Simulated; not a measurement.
`C[B](C)[ZnH]` + CH₃SH → `CSB(C)C` + `[ZnH2]` at 298.15 K and 1 bar (cleavage of the B–Zn bond).

Isolated molecules relaxed with PBE0-D4/def2-TZVP; ΔE leaves out vibrations. CCSD(T)/CBS adds triple-zeta CCSD(T) − MP2 to the extrapolated MP2 energy (def2 sets, frozen cores). This one scheme is used for every species. Scalar relativity is left out up to krypton. One conformer a species, not always the lowest.

```csv
species,CCSD(T)/CBS energy (Eh),H − E (kJ/mol),S (J/(mol·K))
`C[B](C)[ZnH]`,-1883.46486,236.7,361.2
CH₃SH,-438.22835,133.0,253.2
`CSB(C)C`,-542.19673,329.9,369.2
`[ZnH2]`,-1779.54550,39.9,200.9
```

H − E and S are ideal-gas, rigid-rotor, harmonic terms from PBE0-D4/def2-TZVP, for one conformer and one mirror image of each species. 1 Eh = 2625.50 kJ/mol, R = 8.31446 J/(mol·K).

Problem. By hand: ΔE, ΔH, ΔS and ΔG.

Solution. ΔE = (-542.19673) + (-1779.54550) − (-1883.46486) − (-438.22835) = -0.04902 Eh = -128.7 kJ/mol. Δ(H − E) = 329.9 + 39.9 − 236.7 − 133.0 = 0.1, so ΔH = -128.6 kJ/mol. ΔS = 369.2 + 200.9 − 361.2 − 253.2 = -44.3 J/(mol·K). ΔG = -128.6 − 298.15 × (-44.3)/1000 = -115.4 kJ/mol.

Problem. By hand: the equilibrium constant, and the temperature at which ΔG would vanish if ΔH and ΔS stayed fixed.

Solution. log₁₀ K = −ΔG/(RT ln 10) = 20.2. ΔG = 0 at ΔH/ΔS = 2903 K, far beyond where these terms or the molecules hold.

ΔH outweighs TΔS. A doubt of 5 kJ/mol in ΔE shifts log₁₀ K by 0.9 here. Other conformers and mirror images would add mixing entropy, several J/(mol·K) or more a flexible species. Modes under 60 cm⁻¹, often nearly free rotors, make the harmonic entropy too high. These are equilibria of isolated gas molecules and say nothing of rates. Largest T1 diagnostic: 0.016 (customary marks: 0.02 for closed shells, 0.045 for open ones).

Wall times of runs on species here (3 to 14 atoms): PBE0-D4/def2-TZVP relaxation (4 runs), 2.7 to 84 s each; PBE0-D4/def2-TZVP vibrational analysis (4 runs), 7.5 s to 5.2 min each. They ran on 2 to 4 threads of Arm Neoverse V2 or Intel Xeon 6975P-C (where recorded). Some hosts were shared, so the times are rough. The program was a development build.
